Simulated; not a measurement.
`C#[C][GeH2][GaH2]` + HCl → `C#[C][GeH2][Cl]` + `[GaH3]` at 298.15 K and 1 bar (cleavage of the Ge–Ga bond).

Isolated molecules relaxed with PBE0-D4/def2-TZVP; ΔE leaves out vibrations. CCSD(T)/CBS adds triple-zeta CCSD(T) − MP2 to the extrapolated MP2 energy (def2 sets, frozen cores). This one scheme is used for every species. For Ga, Ge outer-core shells are correlated without core-valence functions, which leaves a few kJ/mol of doubt a bond. Scalar relativity is left out up to krypton.

| species | CCSD(T)/CBS energy (Eh) | H − E (kJ/mol) | S (J/(mol·K)) |
| --- | --- | --- | --- |
| `C#[C][GeH2][GaH2]` | -4079.08460 | 147.9 | 371.9 |
| HCl | -460.38127 | 26.6 | 186.8 |
| `C#[C][GeH2][Cl]` | -2613.77047 | 112.6 | 324.7 |
| `[GaH3]` | -1925.70545 | 59.6 | 218.4 |

H − E and S are ideal-gas, rigid-rotor, harmonic terms from PBE0-D4/def2-TZVP. 1 Eh = 2625.50 kJ/mol, R = 8.31446 J/(mol·K).

Question: By hand: ΔE, ΔH, ΔS and ΔG.

Answer: ΔE = (-2613.77047) + (-1925.70545) − (-4079.08460) − (-460.38127) = -0.01005 Eh = -26.4 kJ/mol. Δ(H − E) = 112.6 + 59.6 − 147.9 − 26.6 = -2.3, so ΔH = -28.7 kJ/mol. ΔS = 324.7 + 218.4 − 371.9 − 186.8 = -15.6 J/(mol·K). ΔG = -28.7 − 298.15 × (-15.6)/1000 = -24.0 kJ/mol.

Question: By hand: the equilibrium constant, and the temperature at which ΔG would vanish if ΔH and ΔS stayed fixed.

Answer: log₁₀ K = −ΔG/(RT ln 10) = 4.2. ΔG = 0 at ΔH/ΔS = 1840 K, though so small a ΔS makes that figure unsure.

ΔH outweighs TΔS. A doubt of 5 kJ/mol in ΔE shifts log₁₀ K by 0.9 here. Modes under 60 cm⁻¹, often nearly free rotors, make the harmonic entropy too high. These are equilibria of isolated gas molecules and say nothing of rates. Largest T1 diagnostic: 0.013 (customary marks: 0.02 for closed shells, 0.045 for open ones).

Wall times of runs on species here (2 to 9 atoms): PBE0-D4/def2-TZVP relaxation (4 runs), 0.65 to 83 s each; PBE0-D4/def2-TZVP vibrational analysis (4 runs), 1.5 s to 2 min each. They ran on 2 to 4 threads of Arm Neoverse V2 (where recorded). Some hosts were shared, so the times are rough. The program was a development build.
